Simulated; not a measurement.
CH9BN2Si, SMILES `CN[SiH2]BN`, 14 atoms. Total charge 0; spin multiplicity 1. All runs use 4 threads of an Intel Xeon Platinum 8488C on a shared host. Correlated methods freeze the cores.

Problem. Give the basis size and wall time and peak host memory of each of these runs. RHF-MP2/def2-QZVPP energy; RKS ωB97M-V/def2-SVP energy; RKS SPW92 (LDA)/def2-TZVPP energy; RKS PBE0-D4/def2-TZVP frequencies; RKS PBE0-D4/def2-SVP energy; RKS ωB97M-V/def2-TZVPP energy and forces; RHF-CCSD(T)/def2-SVP energy; RHF-CCSD(T)/def2-TZVPP energy; RKS PBE0-D4/def2-TZVP relaxation (9 steps); RKS BLYP-D4/def2-TZVPP energy; RKS PBE0-D4/def2-QZVPP energy; RKS ωB97M-V/def2-QZVPP energy. (An estimate is asked.)

Solution. The program gave: Other jobs shared the machine, so times are rough.

```json
{"level": "RKS PBE0-D4/def2-SVP", "job": "energy", "functions": "119", "wall time": "0.85 s", "peak host memory (GiB)": "0.28"}
{"level": "RKS SPW92 (LDA)/def2-TZVPP", "job": "energy", "functions": "292", "wall time": "1.1 s", "peak host memory (GiB)": "0.4"}
{"level": "RKS BLYP-D4/def2-TZVPP", "job": "energy", "functions": "292", "wall time": "1.8 s", "peak host memory (GiB)": "0.41"}
{"level": "RKS ωB97M-V/def2-SVP", "job": "energy", "functions": "119", "wall time": "2.8 s", "peak host memory (GiB)": "0.39"}
{"level": "RHF-CCSD(T)/def2-SVP", "job": "energy", "functions": "119", "wall time": "4.5 s", "peak host memory (GiB)": "0.68"}
{"level": "RKS PBE0-D4/def2-QZVPP", "job": "energy", "functions": "568", "wall time": "7.5 s", "peak host memory (GiB)": "2.2"}
{"level": "RKS ωB97M-V/def2-TZVPP", "job": "energy and forces", "functions": "292", "wall time": "8 s", "peak host memory (GiB)": "1.1"}
{"level": "RKS ωB97M-V/def2-QZVPP", "job": "energy", "functions": "568", "wall time": "15 s", "peak host memory (GiB)": "2.7"}
{"level": "RHF-MP2/def2-QZVPP", "job": "energy", "functions": "568", "wall time": "23 s", "peak host memory (GiB)": "4.3"}
{"level": "RKS PBE0-D4/def2-TZVP", "job": "relaxation (9 steps)", "functions": "215", "wall time": "24 s", "peak host memory (GiB)": "0.59"}
{"level": "RHF-CCSD(T)/def2-TZVPP", "job": "energy", "functions": "292", "wall time": "2.4 min", "peak host memory (GiB)": "9.1"}
{"level": "RKS PBE0-D4/def2-TZVP", "job": "frequencies", "functions": "215", "wall time": "2.5 min", "peak host memory (GiB)": "0.6"}
```
